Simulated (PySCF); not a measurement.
isocyanic acid (CHNO), singlet, at a GFN2-xTB geometry.

Here is a job for PySCF.
```python
from pyscf import gto, scf, cc

mol = gto.M(
    atom='''
N    -1.09019945    0.19550444    0.26322046
C     0.04813358   -0.04939770    0.01378604
O     1.14545157   -0.10550804   -0.33882666
H    -1.82101787   -0.22808056    0.78535375
''',
    basis='def2-sv(p)',
    verbose=4,
)

mf = scf.RHF(mol)
mf.kernel()

mycc = cc.CCSD(mf, frozen=4)
mycc.kernel()
et = mycc.ccsd_t()
print('E(CCSD(T)) = %.10f' % (mycc.e_tot + et))
mf.analyze()
```

Task: What is the computed SCF-reference HOMO energy (CCSD(T)/def2-SV(P) (PySCF))?

Result: -12.30 eV

Task: Predict the SCF-reference HOMO-LUMO gap from CCSD(T)/def2-SV(P).

Result: 16.90 eV

Task: What is the computed coupled-cluster correlation energy (without the perturbative part) (CCSD(T)/def2-SV(P)), with the three 1s cores and also the lowest valence orbital frozen, as this input sets?

Result: -0.3988 Eh
